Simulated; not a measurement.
Input (HF/aug-cc-pV(Q+d)Z):
A basis named .json is the Basis Set Exchange file of that set.

Input:
```yaml
crystal:
  periodic: [false, false, false]
  atoms:
    - {symbol: C, position_ang: [-1.14981457, -0.05477791, -0.04502006]}
    - {symbol: Si, position_ang: [0.54785519, 0.02610017, 0.02145083]}
    - {symbol: H, position_ang: [-1.76847219, 0.83159725, -0.09957680]}
    - {symbol: H, position_ang: [-1.68390593, -0.99607076, -0.03559828]}
    - {symbol: H, position_ang: [1.39794796, -1.17454559, 0.09584332]}
    - {symbol: H, position_ang: [1.28334497, 1.30228411, 0.00914054]}
basis:
  gaussian:
    orbitals: aug-cc-pV_Q+d_Z.json
hamiltonian:
  xc: hf
total_charge: 1
magnetization: {spin_polarized: true, initial_magnetization: 1}
```

Output:

```
Functional definition: HF
integrals: 0.25 GiB planned
1012 factors; their error is unknown
mean field: 1.38 GiB planned
mean field evaluation 1: about -8945.3169 eV, gradient 2.2e1 eV
mean field evaluation 2: about -8947.5108 eV, gradient 8.1e0 eV
mean field evaluation 4: about -8947.8652 eV, gradient 2.6e-1 eV
mean field evaluation 8: about -8947.8663 eV, gradient 1.0e-1 eV
mean field evaluation 16: about -8947.9082 eV, gradient 7.7e-6 eV
mean field -8947.90823904 eV, -328.8295626748 hartree, gradient 7.7e-6 eV, S^2 0.757211; 0 other end points of the search recorded, 0 dependent functions left out
reference -8947.90823904 eV, -328.8295626748 hartree; 12, 11 occupied and 341, 342 virtual orbitals, 1012 factors
Total energy: -8947.90823904 eV, -328.8295626748 hartree
```

This state (charge 1, doublet) is run at the relaxed geometry of the species with charge 0 and multiplicity 1.
